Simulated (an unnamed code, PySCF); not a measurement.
Gas-phase reaction 3 R1 + R2 → P1, each structure at its B3LYP-D3(BJ)/def2-TZVP stationary point, reached from a drawn start (curvature not checked).
P1, ClH7O3 (SMILES Cl.O.O.O) (charge 0, multiplicity 1):
```xyz
11

Cl     2.51576     0.11285     0.09091
H      1.48111     1.01226     0.07326
O      0.24811     1.91461     0.06477
H     -0.53972     1.30901     0.09452
H      0.17394     2.43390    -0.74323
O     -1.68001     0.07087     0.10381
H     -1.14637    -0.75608     0.05891
H     -2.24782    -0.01148     0.87628
O      0.08672    -1.99795     0.02497
H      0.93519    -1.52364     0.10393
H      0.17309    -2.56455    -0.74852
```
R1, H2O (SMILES O) (charge 0, multiplicity 1):
```
atom   x (Å)    y (Å)    z (Å)
----  ------  -------  -------
O     0.0000   0.0000   0.3896
H     0.0000   0.7650  -0.1949
H     0.0000  -0.7650  -0.1949
```
R2, HCl (SMILES Cl) (charge 0, multiplicity 1):
```xyz
2

Cl     0.0000     0.0000     0.6410
H      0.0000     0.0000    -0.6410
```

P less R. No zero-point or thermal terms. One arrangement of each flexible species, with no search for the lowest. No counterpoise correction.

Codes used: unnamed code (Gaussian basis) for Hartree–Fock, density functionals and correlated methods; PySCF for the D3/D4 terms. All values are computed, each at the level named.

Question: Give the reaction energy at the level B3LYP-D3(BJ)/def2-TZVPPD.

Answer: -26.7 kcal/mol

Question: What is the computed reaction energy (PBE-D3(BJ)/def2-TZVPPD)?

Answer: -30.2 kcal/mol

Question: Give the reaction energy at the level BHLYP-D3(BJ)/def2-TZVPPD.

Answer: -25.4 kcal/mol

The unnamed code is a program for electronic structure.
